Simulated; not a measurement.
**Strength of the C–Ga bond: C3H5Ga → GaH(CH3) + C2H**

Species: C3H5Ga `C#[C][GaH][CH3]`, singlet; GaH(CH3), doublet; C2H `[C]#C`, doublet. 

Shapes, held fixed at every level: PBE0-D4/def2-TZVP. Programs: an electronic-structure code. The zero-point and thermal change to 298 K, harmonic and unscaled (PBE0-D4/def2-TZVP), is -11.4 kJ/mol.

Question: Estimate ΔH(298 K) of this reaction.

Answer: B2PLYP/def2-TZVPP gives ΔH(298 K) = +498.8 kJ/mol; the levels span +374.7 to +515.0. The median of the levels is +494.4. Hartree–Fock misses the correlation of the pair that is broken and comes out low. No measured value is set beside it here. Spin contamination: C2H (⟨S²⟩ up to 1.11). Open shells run unrestricted unless RO is named. Relativity is left out for Ga unless named. Correlated rows may include outer-core shells of Ga, which these sets cover unevenly.

```
                level                    kind  ΔH(298 K) (kJ/mol)
        HF/def2-TZVPP            Hartree–Fock              +374.7
 r2SCAN-D4/def2-TZVPP                meta-GGA              +482.1
   PBE0-D4/def2-TZVPP           global hybrid              +494.4
r2SCAN0-D4/def2-TZVPP           global hybrid              +480.7
   wB97M-V/def2-TZVPP  range-separated hybrid              +508.8
   wB97X-V/def2-TZVPP  range-separated hybrid              +515.0
    B2PLYP/def2-TZVPP           double hybrid              +498.8
```

Cost: 24 timed runs behind this (inputs of 3 to 9 atoms) took 0.75 s to 4.6 min of wall time each (median 4 s), on 2 to 4 threads (processor not recorded). Among them: PBE0-D4/def2-TZVPP single point (3 runs), 0.75 to 2.7 s each; PBE0-D4/def2-TZVP vibrational analysis (3 runs), 5.5 s to 1.7 min each. This isn't a like-for-like benchmark. The program was a development build.
